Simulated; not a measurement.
All-electron atom: At3+ in [Xe] 4f14 5d9 6s2 6p2 7p1 (not the ground configuration).

All-electron calculation, Dirac Kohn-Sham, PBE, spin-unpolarised, spherical densities, point nucleus; open shells are shared between the two j in proportion to 2j + 1. Program: a radial shooting solver on a logarithmic mesh with Libxc functionals.

Energy parts (eV):
total: -623775.48
kinetic: 736828.41
electron-nucleus: -1584171.17
Hartree: 234835.54
exchange-correlation: -11268.26

Orbitals (lengths in bohr, moments of r in powers of bohr; <r^-3> diverges for s and p1/2; r(max) is where P^2 peaks):
orbital	occ.	eigenvalue (eV)	<r>	<r^-3>	r(max)	<1/r>
1s1/2	2	-95801.99	0.01528	-	0.009289	107.4
2s1/2	2	-17386.43	0.06355	-	0.05453	26.72
2p1/2	2	-16718.02	0.05196	-	0.03964	26.64
2p3/2	4	-14117.24	0.06126	26570	0.04771	20.80
3s1/2	2	-4273.967	0.1652	-	0.1535	9.780
3p1/2	2	-3972.058	0.1559	-	0.1428	9.682
3p3/2	4	-3385.706	0.1728	6370	0.1590	8.150
3d3/2	4	-2895.880	0.1498	1123	0.1231	8.051
3d5/2	6	-2772.628	0.1548	901.5	0.1275	7.719
4s1/2	2	-1039.373	0.3630	-	0.3439	4.167
4p1/2	2	-907.0262	0.3632	-	0.3409	4.055
4p3/2	4	-760.5662	0.3982	1601	0.3733	3.526
4d3/2	4	-546.5402	0.3999	259.0	0.3632	3.335
4d5/2	6	-519.2333	0.4109	202.9	0.3728	3.219
4f5/2	6	-240.3360	0.4145	46.58	0.3254	2.907
4f7/2	8	-233.8332	0.4204	43.99	0.3297	2.863
5s1/2	2	-227.9060	0.7867	-	0.7361	1.777
5p1/2	2	-180.4728	0.8307	-	0.7663	1.660
5p3/2	4	-150.2467	0.9136	327.9	0.8397	1.469
5d3/2	3.6	-82.2265	1.075	39.95	0.9421	1.224
5d5/2	5.4	-78.0946	1.107	30.83	0.9686	1.183
6s1/2	2	-53.9953	1.784	-	1.640	0.7336
6p1/2	0.666667	-41.2962	2.003	-	1.816	0.6472
6p3/2	1.33333	-36.3852	2.198	53.41	1.997	0.5825
6d3/2	0	-21.1185	2.983	4.922	2.634	0.4262
6d5/2	0	-20.6069	3.057	3.865	2.706	0.4155
7s1/2	0	-20.3265	3.798	-	3.627	0.3375
7p1/2	0.333333	-16.7018	4.295	-	4.144	0.2979
7p3/2	0.666667	-15.5200	4.576	13.40	4.439	0.2789

The highest occupied level is 7p3/2 at -15.520 eV. The configuration is held as typed, so some empty levels lie below it. The density falls to 0.001 e/bohr^3 at r = 4.93 bohr. Summed over all electrons, <r^2> = 65.19 bohr^2, which gives a Langevin (diamagnetic) susceptibility term of -51.6 x 10^-6 cm^3/mol.

Time and hardware: the run behind this took 0.31 s of wall time on one thread of Intel Xeon Platinum 8259CL. The host was shared, so the time is rough.
